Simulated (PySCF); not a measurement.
Two species compared at the same levels of theory.

First species: C₄H₁₁N.
SMILES with atom numbers: `[CH3:1][C:2]([CH3:3])([CH3:4])[NH2:5]` (hydrogens: H6, H7, H8 on C1; H9, H10, H11 on C3; H12, H13, H14 on C4; H15, H16 on N5)

Structure used (PBE0-D3(BJ)/def2-SVP), in Å, numbered top down from 1:
```
atom  x, y, z in Å
C1    -0.1888    0.4946   -1.3493
C2    -0.0966   -0.0447    0.0841
C3     0.7833   -1.2930    0.1107
C4     0.4938    1.0253    1.0005
N5    -1.4030   -0.4158    0.6252
H6     0.7998    0.7676   -1.7524
H7    -0.8267    1.3929   -1.3863
H8    -0.6287   -0.2601   -2.0216
H9     0.8388   -1.6966    1.1323
H10    1.8027   -1.0707   -0.2394
H11    0.3688   -2.0785   -0.5426
H12    0.5632    0.6475    2.0310
H13   -0.1421    1.9259    1.0113
H14    1.4970    1.3287    0.6646
H15   -2.0245    0.3922    0.6069
H16   -1.8374   -1.1160    0.0247
```

Second species: C₅H₅ClOSe.
SMILES with atom numbers: `[CH3:1][O:2][c:3]1[se:4][cH:5][cH:6][c:7]1[Cl:8]` (hydrogens: H9, H10, H11 on C1; H12 on C5; H13 on C6)

Levels: B3LYP/def2-SVPD for dipole moment, HOMO energy, LUMO energy, HOMO–LUMO gap, static isotropic polarisability and electronic spatial extent ⟨r²⟩ about the centre of nuclear charge; TDDFT B3LYP/def2-SVPD for lowest singlet excitation; PBE0-D3(BJ)/def2-SVP for rotational constant A and rotational constant C. Geometries: PBE0-D3(BJ)/def2-SVP. Each structure is a single optimised conformer of the isolated species, non-relativistic unless stated. Electronic properties by PySCF.

The conformers computed, where there is a choice (atom-mapped SMILES and torsion angles):
- `[CH3:1][C:2]([CH3:3])([CH3:4])[NH2:5]`: H–N5–C2–C1 -58°, H–N5–C2–C1 58°
- `[CH3:1][O:2][c:3]1[se:4][cH:5][cH:6][c:7]1[Cl:8]`: C1–O2–C3–Se4 0°

(1) Which of the two has the higher rotational constant A, and by how much?

(2) Which of the two has the higher S1 energy, and by how much?

(3) Which has the higher rotational constant C?

(4) Which has the higher ⟨r²⟩?

(5) Which has the higher dipole moment?

(6) Which of the two has the higher HOMO energy, and by how much?

(7) Which of the two has the higher LUMO energy, and by how much?

(8) Which of the two has the higher static isotropic polarisability, and by how much?

## Answers

(1) The first: 4.625 GHz against 1.813 GHz, a difference of 2.812 GHz.

(2) The first: 5.96 eV against 4.22 eV, a difference of 1.74 eV.

(3) The first: 4.503 GHz against 0.642 GHz, a difference of 3.861 GHz.

(4) The second: 1578 bohr² against 465 bohr², a difference of 1113 bohr².

(5) The second: 2.69 D against 1.23 D, a difference of 1.46 D.

(6) The second: -5.98 eV against -6.69 eV, a difference of 0.71 eV.

(7) The first: 0.23 eV against -0.74 eV, a difference of 0.97 eV.

(8) The second: 103.4 au against 61.7 au, a difference of 41.7 au.

On the first: The 10 singlets span 5.96 to 8.71 eV, and their oscillator strengths add up to 0.29.

On the second: No computed singlet falls in the visible range (750 to 380 nm, 1.65 to 3.26 eV); S1 lies 0.96 eV above its blue end. The polarisability is 15.32 Å³ as a volume (1 au = 0.148185 Å³), or 1.10 au for each of the 94 electrons. Relativistic effects, spin–orbit coupling among them, are left out although an element past zinc is present.

Wall time of the runs with 13 to 16 atoms in the input: TDDFT B3LYP/def2-SVPD (2 runs), 45 to 53 s each; PBE0-D3(BJ)/def2-SVP geometry optimisation (2 runs), 41 to 82 s each. They ran on one thread of Arm Neoverse V2 (where recorded). Each time covers all that its run computed. Some hosts were shared with other jobs, which can slow a run.
